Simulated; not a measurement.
Cm I, configuration [Rn] 5f8 7s2 (not the ground configuration).

Method: Dirac Kohn-Sham, PBE, spin-unpolarised, spherical densities, finite nucleus; open shells fill j = l - 1/2 first; Fermi nuclear charge, rms radius 5.8153 fm; computed with a radial shooting solver on a logarithmic mesh with Libxc functionals.

Energy parts (eV):
| part | energy |
|---|---|
| total | -852793.60 |
| kinetic | 1068319.58 |
| electron-nucleus | -2223354.09 |
| Hartree | 316347.14 |
| exchange-correlation | -14106.22 |

Orbitals (lengths in bohr, moments of r in powers of bohr; r(90%) holds 90 % of the orbital's charge):
| orbital | occ. | eigenvalue (eV) | <r^4> | r(90%) |
|---|---|---|---|---|
| 1s1/2 | 2 | -128356.6 | 1.560e-07 | 0.0238 |
| 2s1/2 | 2 | -24367.02 | 0.00002069 | 0.0840 |
| 2p1/2 | 2 | -23561.46 | 0.00001164 | 0.0724 |
| 2p3/2 | 4 | -18822.38 | 0.00002368 | 0.0868 |
| 3s1/2 | 2 | -6233.408 | 0.0007343 | 0.204 |
| 3p1/2 | 2 | -5859.198 | 0.0006163 | 0.196 |
| 3p3/2 | 4 | -4755.097 | 0.001033 | 0.223 |
| 3d3/2 | 4 | -4159.898 | 0.0006460 | 0.199 |
| 3d5/2 | 6 | -3941.407 | 0.0007469 | 0.206 |
| 4s1/2 | 2 | -1625.886 | 0.01458 | 0.428 |
| 4p1/2 | 2 | -1453.605 | 0.01465 | 0.429 |
| 4p3/2 | 4 | -1159.598 | 0.02326 | 0.482 |
| 4d3/2 | 4 | -885.0728 | 0.02379 | 0.486 |
| 4d5/2 | 6 | -831.7900 | 0.02695 | 0.502 |
| 4f5/2 | 6 | -470.3276 | 0.02669 | 0.501 |
| 4f7/2 | 8 | -455.9432 | 0.02833 | 0.509 |
| 5s1/2 | 2 | -365.9981 | 0.2495 | 0.867 |
| 5p1/2 | 2 | -296.7145 | 0.2932 | 0.904 |
| 5p3/2 | 4 | -223.6539 | 0.4715 | 1.02 |
| 5d3/2 | 4 | -121.8225 | 0.7641 | 1.15 |
| 5d5/2 | 6 | -110.9469 | 0.8808 | 1.19 |
| 5f5/2 | 6 | -3.4329 | 12.58 | 2.11 |
| 5f7/2 | 2 | -2.1479 | 18.28 | 2.25 |
| 6s1/2 | 2 | -51.9819 | 6.242 | 1.94 |
| 6p1/2 | 2 | -31.8449 | 10.43 | 2.21 |
| 6p3/2 | 4 | -20.5810 | 20.82 | 2.62 |
| 7s1/2 | 2 | -3.9010 | 554.1 | 5.99 |

The highest occupied level is 5f7/2 at -2.148 eV. The density falls to 0.001 e/bohr^3 at r = 5.16 bohr. The electron density at the nucleus is 8.671e+06 e/bohr^3. Summed over all electrons, <r^2> = 94.65 bohr^2, which gives a Langevin (diamagnetic) susceptibility term of -75 x 10^-6 cm^3/mol.

Run on one thread of a shared host, so times are rough (AMD EPYC 7R43 64-Core Processor): 0.2 s of CPU time, 0.2 s wall, 16 iterations on 2440 mesh points.
